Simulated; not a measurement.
Reactions of CH4SSi, SMILES `CS[SiH]`.

Calculated with an electronic-structure code (gas phase, PBE0-D4/def2-TZVP geometries, no zero-point term in ΔE). CCSD(T)/CBS adds triple-zeta CCSD(T) − MP2 to the extrapolated MP2 energy (def2 sets, frozen cores). This one scheme is used for every species. DFT in def2-TZVPP. Triplets are unrestricted, without spin–orbit coupling. def2 core potentials past Kr. For Br, Sn outer-core shells are correlated without core-valence functions, which leaves a few kJ/mol of doubt a bond. Scalar relativity is left out up to krypton. One conformer a species, not always the lowest.

```tsv
reaction	ωB97X-V (kJ/mol)	B2PLYP (kJ/mol)	CCSD/CBS(def2) (kJ/mol)	ωB97M-V (kJ/mol)	CCSD(T)/CBS(def2) (kJ/mol)
`CS[SiH]` + H–F → `F[SiH]` + CH₃SH	-34	-31	-29	-32	-22
`CS[SiH]` + NH₃ → `N[SiH]` + CH₃SH	6	9	9	8	14
`CS[SiH]` + `[AlH2][Br]` → `[SiH]Br` + `C[S][AlH2]`	53	54	53	52	54
`CS[SiH]` → `[CH2]` (triplet) + `[SiH]S`	439	420	416	431	430
`CS[SiH]` → `C1[SiH2]S1`	-50	-38	-41	-37	-42
`CS[SiH]` + `[OH][Sn][O][SiH3]` → `[SiH]O[SiH3]` + `C[S][Sn][OH]`	-10	-11	-12	-12	-8
`CS[SiH]` + H₂ → `[SiH2]` + CH₃SH	111	116	108	116	118
`CS[SiH]` + `CNC(C)=O` → dimethylacetamide + `[SiH]S`	21	25	23	22	23
`CS[SiH]` + `[SiH3]O[SiH](S)Cl` → `CS[Si]O[SiH3]` + `S[SiH2]Cl`	-9	-11	-5	-9	-6
`CS[SiH]` + `OCB(F)O[SiH3]` → `CS[Si]O` + `CB(F)O[SiH3]`	-222	-229	-227	-227	-227
```

Largest T1 diagnostic: 0.016, for `[SiH]S`.

Wall-clock times of runs on species here: PBE0-D4/def2-TZVP vibrational analysis (21 runs), 0.15 s to 5.4 min each. They ran on 2 to 4 threads of various AMD EPYC, Arm Neoverse and Intel Xeon processors (where recorded), plus one NVIDIA H100 GPU for one of the runs. Some shared hosts and GPUs; development build.
